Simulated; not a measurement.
Valence configurations of the plutonium ion Pu+ (all share [Rn]). Method: Dirac Kohn-Sham, LDA (Slater exchange, Perdew-Wang correlation), spin-unpolarised, spherical densities, finite nucleus; open shells fill j = l - 1/2 first; Fermi nuclear charge, rms radius 5.8948 fm; computed with a radial shooting solver on a logarithmic mesh with Libxc functionals. Energies are relative to 5f6 7s1; eigenvalues in eV.

\begin{tabular}{lrrrrr}
valence & E (eV) & e(5f5/2) & e(6d3/2) & e(7p1/2) & e(7s1/2) \\ \hline
5f6 7s1 & 0.000 & -8.443 & - & - & -9.170 \\
5f4 6d2 7s1 & 6.580 & -15.132 & -9.441 & - & -10.310 \\
5f5 7s1 7p1 & 4.549 & -14.077 & - & -7.319 & -10.998 \\
5f3 6d2 7s1 7p1 & 17.545 & -21.479 & -12.309 & -7.920 & -12.009 \\
5f5 6d1 7s1 & 2.137 & -11.636 & -8.397 & - & -9.778 \\
5f6 7p1 & 3.252 & -9.424 & - & -6.500 & - \\
5f2 6d2 7s1 7p2 & 33.856 & -28.191 & -15.276 & -9.063 & -13.617 \\
5f6 6d1 & 1.923 & -7.274 & -6.542 & - & - \\
5f4.5 6d1.5 7s1 & 4.052 & -13.353 & -8.922 & - & -10.053 \\
5f2 6d3 7p2 & 32.454 & -26.320 & -14.095 & -8.593 & - \\
\end{tabular}

NIST lists [Rn] 5f6 7s1 as the ground configuration; this level of theory agrees among the configurations tried. The energies are those of spherical spin-averaged densities, not of single terms.

Time and hardware: 10 timed runs behind this took 0.26 to 0.29 s of wall time each (median 0.28 s), on one thread (processor not recorded).
